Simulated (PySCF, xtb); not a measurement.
Al(Cl)(OMe)(SeH) (CH4AlClOSe), SMILES [O](C)[Al]([SeH])[Cl].

xtb with GFN2-xTB at its own geometry gives an orbital gap of 3.50 eV and a dipole moment of 1.62 D.

The structure is a stationary point at ωB97X-D3(BJ)/def2-SVP. The structure was generated by enumeration; whether it is a known compound was not checked. Other conformers were not sampled.

What does CAM-B3LYP/def2-TZVP in PySCF give? (The exact figures need the calculation; the answer reports its results.)

gap 9.01 eV (levels -8.78 and 0.23 eV), dipole 0.85 D.
